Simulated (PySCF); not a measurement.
Compound: Cu(NH3)(CF3), CH3CuF3N (singlet state).
SMILES: `[NH3]->[Cu][C](F)(F)F`

The closed-shell ground state was solved at several levels (PySCF, density fitting, gas phase, non-relativistic). Geometry: PBE0-D3(BJ)/def2-SVP; no solvent, vibrations or thermal averaging.

```json
{"level": "PBE/pcJ-1 (pcSseg-1 on Cu)", "basis functions": "210", "total energy (Eh)": "-2033.9678", "HOMO (eV)": "-4.82", "LUMO (eV)": "-1.30", "gap (eV)": "3.52", "dipole (D)": "9.03"}
{"level": "PBE0/pcSseg-1 (pcSseg-2 on Cu)", "basis functions": "173", "total energy (Eh)": "-2034.1270", "HOMO (eV)": "-6.21", "LUMO (eV)": "-0.48", "gap (eV)": "5.73", "dipole (D)": "9.50"}
{"level": "PBE0/def2-SVPD", "basis functions": "167", "total energy (Eh)": "-2033.6159", "HOMO (eV)": "-6.31", "LUMO (eV)": "-1.05", "gap (eV)": "5.26", "dipole (D)": "9.64"}
{"level": "B3LYP/pcSseg-1 (pcSseg-2 on Cu)", "basis functions": "173", "total energy (Eh)": "-2034.8230", "HOMO (eV)": "-6.07", "LUMO (eV)": "-0.86", "gap (eV)": "5.21", "dipole (D)": "9.40"}
```

Task: What might PBE/pcSseg-1 (pcSseg-2 on Cu) (173 basis functions) give for the same quantities?

Result: Total energy -2034.1470 Eh, HOMO -4.94 eV, LUMO -1.31 eV, gap 3.63 eV, dipole 8.90 D.

Task: Over all these levels, which gives the widest orbital gap and which the narrowest?

Result: PBE0/pcSseg-1 (pcSseg-2 on Cu) (global hybrid, 25 % exact exchange) has the widest, 5.73 eV, and PBE/pcJ-1 (pcSseg-1 on Cu) (GGA) the narrowest, 3.52 eV. Functional and basis both differ between the two, so the spread mixes both effects.

Task: In the pcSseg-1 (pcSseg-2 on Cu) basis, how does the gap go with the fixed share of exact exchange?

Result: PBE (0 %) 3.63 eV; B3LYP (20 %) 5.21 eV; PBE0 (25 %) 5.73 eV. Each rise in the share widens the gap here.

Task: How far do the dipole and the HOMO energy spread over the levels?

Result: The dipole runs from 8.90 to 9.64 D (mean 9.29 D) and the HOMO from -6.31 to -4.82 eV.

Wall-clock times with 9 atoms in the input: B3LYP/pcSseg-1 Cu:pcSseg-2 NMR shielding, 46 s; PBE/pcSseg-1 Cu:pcSseg-2 NMR shielding, 71 s; PBE0/pcSseg-1 Cu:pcSseg-2 NMR shielding, 76 s; TDDFT PBE0/def2-SVPD, 82 s; PBE/pcJ-1 Cu:pcSseg-1 indirect spin-spin coupling, 86 s. They ran on one thread of Intel Xeon at 2.5 GHz. The times give a sense of scale, and aren't a controlled comparison. The hosts were shared, so the times are rough.
